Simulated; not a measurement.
Values are calculated unless marked as measured or tabulated.
All-electron atom: neutral uranium in [Rn] 5f3 6d1 7s2 (the NIST ground configuration). Level of theory: Dirac Kohn-Sham, PW91, spin-unpolarised, spherical densities, point nucleus; open shells fill j = l - 1/2 first (a radial shooting solver on a logarithmic mesh with Libxc functionals).

Spin-orbit splittings of the eigenvalues, e(l+1/2) - e(l-1/2), with zeta = 2 splitting/(2l+1) and mean radii in bohr:

shell,occ.,splitting (eV),zeta (eV),<r> j=l-1/2,<r> j=l+1/2
2p,6,3831,2554,0.04576,0.05599
3p,6,882.7,588.4,0.1382,0.1566
3d,10,179.0,71.58,0.1351,0.1405
4p,6,230.1,153.4,0.3183,0.3548
4d,10,42.29,16.92,0.3517,0.3626
4f,14,11.01,3.147,0.3521,0.3575
5p,6,54.40,36.27,0.6949,0.7741
5d,10,8.055,3.222,0.8684,0.8967
5f,3,0.8193,0.2341,1.491,1.551
6p,6,8.834,5.890,1.654,1.897
6d,1,0.4797,0.1919,3.191,3.428

Run time: the calculation behind this took 0.22 s of wall time on one thread (processor not recorded).
